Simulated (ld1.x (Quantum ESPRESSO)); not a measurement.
strontium TM: all-electron and pseudo phase curves

ld1.x (Quantum ESPRESSO) 7.5 input, shortened:

```
&input
   title='Sr', zed=38., rel=2, dft='PW91', iswitch=3,
   config='[Kr] 4d0 5s1 5p0', rel_dist='average'
 /
 &inputp
   pseudotype=2, tm=.true., lloc=2,
   nlcc=.false.
 /
3
4S  1  0   2.00   0.00  1.70  1.70  0.0
4P  2  1   6.00   0.00  1.75  1.75  0.0
4D  3  2   0.00   0.00  3.30  3.30  0.0
 &test
   configts(1)='4s2 4p6 4d0 5s1 5p0'
 /
```

Open shells are filled in proportion to 2j + 1 (rel_dist='average').

Occupied shells without a wave of their own: 5s. They enter only through the test configuration that unscreens the potential.

The phase is arctan(r·u′/u) with u = r·R(r), unwrapped; energies in Ry, scanned from -5 to 5 Ry. A pole is an energy at which the radial function vanishes at the test radius. The pseudo phase is shifted by a multiple of π to meet the all-electron one at the reference energy, and phase errors are pseudo minus all-electron; the curves can meet again beyond the range given. Levels narrower than the energy grid can be missing from the lists of poles.

| channel | radius (bohr) | reference energy (Ry) | poles, all-electron | poles, pseudo | unbroken range about the reference energy with phases within 0.05 rad | phase error 1 Ry above the reference energy (rad) |
| --- | --- | --- | --- | --- | --- | --- |
| s | 3.60 | -3.48 | -3.46, 0.59 | -3.46, 0.47, 4.95 | below -0.7 | +0.001 |
| p1/2 | 3.60 | -2.20 | -2.17, 1.31 | -2.17, 1.19 | below 2.1 | +0.003 |
| p3/2 | 3.60 | -2.12 | -2.08, 1.38 | -2.08, 1.29 | below 2.3 | +0.004 |
| d3/2 | 3.60 | -0.50 | -0.19, 2.87 | -0.18, 3.18 | below 0.5 | +0.040 |
| d5/2 | 3.60 | -0.50 | -0.18, 2.88 | -0.18, 3.18 | below 0.6 | +0.032 |

Phases in the s channel:

```json
{"E (Ry)": "-5.00", "all-electron": "1.431", "pseudo": "1.431"}
{"E (Ry)": "-4.74", "all-electron": "1.426", "pseudo": "1.427"}
{"E (Ry)": "-4.48", "all-electron": "1.421", "pseudo": "1.421"}
{"E (Ry)": "-4.22", "all-electron": "1.414", "pseudo": "1.414"}
{"E (Ry)": "-3.96", "all-electron": "1.405", "pseudo": "1.405"}
{"E (Ry)": "-3.70", "all-electron": "1.391", "pseudo": "1.391"}
{"E (Ry)": "-3.44", "all-electron": "-1.684", "pseudo": "-1.684"}
{"E (Ry)": "-3.18", "all-electron": "-1.748", "pseudo": "-1.748"}
{"E (Ry)": "-2.92", "all-electron": "-1.764", "pseudo": "-1.764"}
{"E (Ry)": "-2.66", "all-electron": "-1.780", "pseudo": "-1.780"}
{"E (Ry)": "-2.40", "all-electron": "-1.800", "pseudo": "-1.799"}
{"E (Ry)": "-2.14", "all-electron": "-1.824", "pseudo": "-1.823"}
{"E (Ry)": "-1.88", "all-electron": "-1.857", "pseudo": "-1.855"}
{"E (Ry)": "-1.62", "all-electron": "-1.905", "pseudo": "-1.903"}
{"E (Ry)": "-1.36", "all-electron": "-1.984", "pseudo": "-1.981"}
{"E (Ry)": "-1.10", "all-electron": "-2.133", "pseudo": "-2.130"}
{"E (Ry)": "-0.84", "all-electron": "-2.508", "pseudo": "-2.517"}
{"E (Ry)": "-0.58", "all-electron": "-3.500", "pseudo": "-3.561"}
{"E (Ry)": "-0.32", "all-electron": "-4.238", "pseudo": "-4.282"}
{"E (Ry)": "-0.06", "all-electron": "-4.495", "pseudo": "-4.526"}
{"E (Ry)": "0.20", "all-electron": "-4.614", "pseudo": "-4.640"}
{"E (Ry)": "0.46", "all-electron": "-4.684", "pseudo": "-4.710"}
{"E (Ry)": "0.72", "all-electron": "-4.736", "pseudo": "-4.764"}
{"E (Ry)": "0.98", "all-electron": "-4.779", "pseudo": "-4.812"}
{"E (Ry)": "1.24", "all-electron": "-4.820", "pseudo": "-4.864"}
{"E (Ry)": "1.50", "all-electron": "-4.866", "pseudo": "-4.929"}
{"E (Ry)": "1.76", "all-electron": "-4.925", "pseudo": "-5.029"}
{"E (Ry)": "2.02", "all-electron": "-5.012", "pseudo": "-5.222"}
{"E (Ry)": "2.28", "all-electron": "-5.172", "pseudo": "-5.747"}
{"E (Ry)": "2.54", "all-electron": "-5.570", "pseudo": "-6.839"}
{"E (Ry)": "2.80", "all-electron": "-6.573", "pseudo": "-7.376"}
{"E (Ry)": "3.06", "all-electron": "-7.277", "pseudo": "-7.569"}
{"E (Ry)": "3.32", "all-electron": "-7.524", "pseudo": "-7.664"}
{"E (Ry)": "3.58", "all-electron": "-7.637", "pseudo": "-7.721"}
{"E (Ry)": "3.84", "all-electron": "-7.702", "pseudo": "-7.760"}
{"E (Ry)": "4.10", "all-electron": "-7.745", "pseudo": "-7.789"}
{"E (Ry)": "4.36", "all-electron": "-7.776", "pseudo": "-7.812"}
{"E (Ry)": "4.62", "all-electron": "-7.801", "pseudo": "-7.832"}
{"E (Ry)": "4.88", "all-electron": "-7.821", "pseudo": "-7.849"}
```

The calculation behind this took 4.8 s of wall time on one thread (processor not recorded).
